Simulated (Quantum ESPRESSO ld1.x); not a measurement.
Coherent X-ray form factor from a spherical all-electron density. Method: scalar-relativistic Kohn-Sham, revPBE, spin-unpolarised, spherical densities, point nucleus; computed with ld1.x of Quantum ESPRESSO 7.5.

sin(theta)/lambda (1/angstrom),f0 (electrons)
0.05,76.768
0.1,76.080
0.15,74.962
0.2,73.450
0.25,71.596
0.3,69.460
0.4,64.593
0.5,59.360
0.6,54.193
0.8,45.125
1,38.216
1.25,31.855
1.5,26.879
2,19.502

The species is in the configuration that NIST lists as its ground one. Which atom or ion scatters so?

Answer. The californium ion Cf21+, [Xe] 4f14 5d9. Extrapolating in s^2 from the first two rows gives f0(0) = 77.0, near the electron count 77; among species with that count, the fall with angle is slower the higher Z, and the table is that of Z = 98; from so few rows the species is fixed only to a neighbour or two.

Cost: the run behind this needed 0.85 s (wall time) on one thread of Intel Xeon at 2.6 GHz. The host was shared, so the time is rough.
